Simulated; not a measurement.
Values are calculated unless marked as measured or tabulated.
Xe III, 52 electrons, occupied as [Kr] 4d10 5s2 5p4. Code: a radial shooting solver on a logarithmic mesh with Libxc functionals. Model: Dirac Kohn-Sham, PBE, spin-unpolarised, spherical densities, finite nucleus; open shells are shared between the two j in proportion to 2j + 1; Fermi nuclear charge, rms radius 4.7859 fm.

Radial electron density D(r) = 4 pi r^2 rho(r):

r (bohr)  D(r) (e/bohr)
0.001637          4.890
0.001876          6.119
0.002166          7.727
0.002502          9.710
0.002866          11.99
0.00331           14.89
0.003823          18.35
0.00438           22.19
0.005058          26.87
0.005842          32.18
0.006693          37.70
0.007729          43.95
0.008927          50.39
0.01023           56.33
0.01181           62.08
0.01364           66.80
0.01563           69.89
0.01805           71.38
0.02084           70.93
0.02388           68.98
0.02758           66.01
0.03185           63.26
0.03649           62.14
0.04214           63.68
0.04867           68.53
0.05576           75.55
0.06439           83.67
0.07437           89.66
0.0852            90.94
0.0984            86.67
0.1136            78.20
0.1302            69.95
0.1504            65.29
0.1736            66.97
0.1989            72.48
0.2298            76.91
0.2653            74.06
0.304             63.10
0.3511            46.68
0.4055            32.51
0.4645            26.03
0.5365            26.33
0.6196            29.19
0.7098            29.55
0.8198            25.65
0.9467            19.10
1.085             13.13
1.253             8.757
1.447             6.437
1.657             5.280
1.914             4.280
2.211             3.148
2.533             2.052
2.925             1.099
3.378            0.4874
3.87             0.1874
4.469           0.05422
5.162           0.01194
5.914          0.002147
6.83          0.0002480

D(r) has 4 maxima, at r = 0.0188, 0.0825, 0.235, 0.671 bohr, and minima at 0.0365, 0.155, 0.491 bohr, inside which lie 2.02, 11.19, 28.93 electrons.

Cost: the calculation behind this took 0.16 s (wall time) on one thread (processor not recorded).
